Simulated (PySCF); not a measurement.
C5H5FO.
Geometry (GFN2-xTB, Å), atoms numbered from 1 in this order:
```xyz
12
C5H5FO angstrom
O      2.9861    1.0500    1.9692
C      2.7655    0.6886    0.8441
C      1.5234    0.1751    0.3667
C      0.4749   -0.2680   -0.0288
C     -0.7982   -0.7708   -0.4918
C     -1.9637    0.0059    0.1251
F     -2.0409    1.2590   -0.4245
H      3.5412    0.7259    0.0519
H     -0.8499   -0.6926   -1.5815
H     -0.8863   -1.8225   -0.2078
H     -2.9177   -0.4884   -0.0878
H     -1.8333    0.1371    1.2039
```

Theory: PBE0/pcSseg-1 in PySCF (dipole) on a GFN2-xTB geometry, gas phase.

Masses are those of the commonest isotopes; rigid-rotor values at the optimised geometry. The values belong to one conformer with, in the numbering `[O:1]=[CH:2][C:3]#[C:4][CH2:5][CH2:6][F:7]`, C4–C5–C6–F7 72°.

Q: Give the principal moments of inertia and the rotational constants in GHz.

A: Ia = 74.39, Ib = 483.77, Ic = 522.48 u·Å²; 505379 MHz·u·Å²/I gives 6794, 1045 and 967.3 MHz, that is A = 6.7941, B = 1.0447, C = 0.9673 GHz.

Q: What kind of rotor is it?

A: A near-prolate asymmetric top. Ray's parameter κ = (2B − A − C)/(A − C) = -0.973; −1 is the prolate and +1 the oblate limit.

Q: Is it planar, by Δ = Ic − Ia − Ib?

A: Not planar: Δ = Ic − Ia − Ib = -35.67 u·Å². For a rigid frame Δ = −2 Σ m c², so Σ m c² = 17.83 u·Å² lies off the ab plane: 5.86 from hydrogen and 11.97 from heavier atoms. The atom farthest from that plane is 1.44 Å away.

Q: Give the other two planar moments, Paa and Pbb, and the rms extents of the mass along the axes.

A: Paa = Σ m a² = (Ib + Ic − Ia)/2 = 465.93 and Pbb = Σ m b² = (Ia + Ic − Ib)/2 = 56.55 u·Å². With the mass M = 100.03 u, the rms extents √(P/M) along a, b and c are 2.16, 0.75, 0.42 Å.

Q: Where do the levels up to J = 4 lie, in cm⁻¹?

A: Above 0(0,0):
J = 1: 1(0,1) 0.0671, 1(1,1) 0.2589, 1(1,0) 0.2615
J = 2: 2(0,2) 0.2013, 2(1,2) 0.3905, 2(1,1) 0.3983, 2(2,1) 0.9736, 2(2,0) 0.9736
J = 3: 3(0,3) 0.4025, 3(1,3) 0.5880, 3(1,2) 0.6035, 3(2,2) 1.1749, 3(2,1) 1.1751, 3(3,1) 2.1403, 3(3,0) 2.1403
J = 4: 4(0,4) 0.6707, 4(1,4) 0.8512, 4(1,3) 0.8770, 4(2,3) 1.4434, 4(2,2) 1.4438, 4(3,2) 2.4088, 4(3,1) 2.4088, 4(4,1) 3.7603, 4(4,0) 3.7603
Those of J = 1 are B + C, A + C and A + B.

Q: Which lines would a microwave search look for?

A: The dipole components are |μa| = 2.84 D, |μb| = 3.03 D, |μc| = 0.08 D. Intensities carry the squares of the components, which stand as 0.88 : 1.00 : 0.00 (a : b : c). Some lines, for components of 0.1 D or more:

```json
{"type": "a", "branch": "R", "J(Ka,Kc)": "1(0,1) ← 0(0,0)", "MHz": "2012", "lower level (cm⁻¹)": "0.000"}
{"type": "b", "branch": "Q", "J(Ka,Kc)": "2(1,1) ← 2(0,2)", "MHz": "5905", "lower level (cm⁻¹)": "0.201"}
{"type": "a", "branch": "R", "J(Ka,Kc)": "3(1,3) ← 2(1,2)", "MHz": "5919", "lower level (cm⁻¹)": "0.391"}
{"type": "b", "branch": "Q", "J(Ka,Kc)": "3(1,2) ← 3(0,3)", "MHz": "6024", "lower level (cm⁻¹)": "0.403"}
{"type": "a", "branch": "R", "J(Ka,Kc)": "3(2,1) ← 2(2,0)", "MHz": "6039", "lower level (cm⁻¹)": "0.974"}
{"type": "a", "branch": "R", "J(Ka,Kc)": "3(1,2) ← 2(1,1)", "MHz": "6151", "lower level (cm⁻¹)": "0.398"}
{"type": "b", "branch": "R", "J(Ka,Kc)": "1(1,1) ← 0(0,0)", "MHz": "7761", "lower level (cm⁻¹)": "0.000"}
{"type": "a", "branch": "R", "J(Ka,Kc)": "4(3,2) ← 3(3,1)", "MHz": "8049", "lower level (cm⁻¹)": "2.140"}
{"type": "a", "branch": "R", "J(Ka,Kc)": "4(3,1) ← 3(3,0)", "MHz": "8049", "lower level (cm⁻¹)": "2.140"}
{"type": "a", "branch": "R", "J(Ka,Kc)": "4(1,3) ← 3(1,2)", "MHz": "8201", "lower level (cm⁻¹)": "0.603"}
{"type": "b", "branch": "R", "J(Ka,Kc)": "2(1,2) ← 1(0,1)", "MHz": "9696", "lower level (cm⁻¹)": "0.067"}
{"type": "b", "branch": "R", "J(Ka,Kc)": "3(1,3) ← 2(0,2)", "MHz": "11592", "lower level (cm⁻¹)": "0.201"}
{"type": "b", "branch": "Q", "J(Ka,Kc)": "2(2,1) ← 2(1,2)", "MHz": "17480", "lower level (cm⁻¹)": "0.391"}
{"type": "b", "branch": "Q", "J(Ka,Kc)": "4(2,3) ← 4(1,4)", "MHz": "17753", "lower level (cm⁻¹)": "0.851"}
{"type": "b", "branch": "R", "J(Ka,Kc)": "2(2,0) ← 1(1,1)", "MHz": "21428", "lower level (cm⁻¹)": "0.259"}
{"type": "b", "branch": "R", "J(Ka,Kc)": "3(3,1) ← 2(2,0)", "MHz": "34976", "lower level (cm⁻¹)": "0.974"}
{"type": "b", "branch": "R", "J(Ka,Kc)": "4(3,2) ← 3(2,1)", "MHz": "36986", "lower level (cm⁻¹)": "1.175"}
{"type": "b", "branch": "R", "J(Ka,Kc)": "4(3,1) ← 3(2,2)", "MHz": "36990", "lower level (cm⁻¹)": "1.175"}
```

No frequency check. No vibrational averaging or centrifugal distortion is included, and the geometry carries the error of its method.

Cost: the PBE0/pcSseg-1 NMR shielding run behind this (12 atoms in its input) took 20 s (wall time) on one thread (processor not recorded).
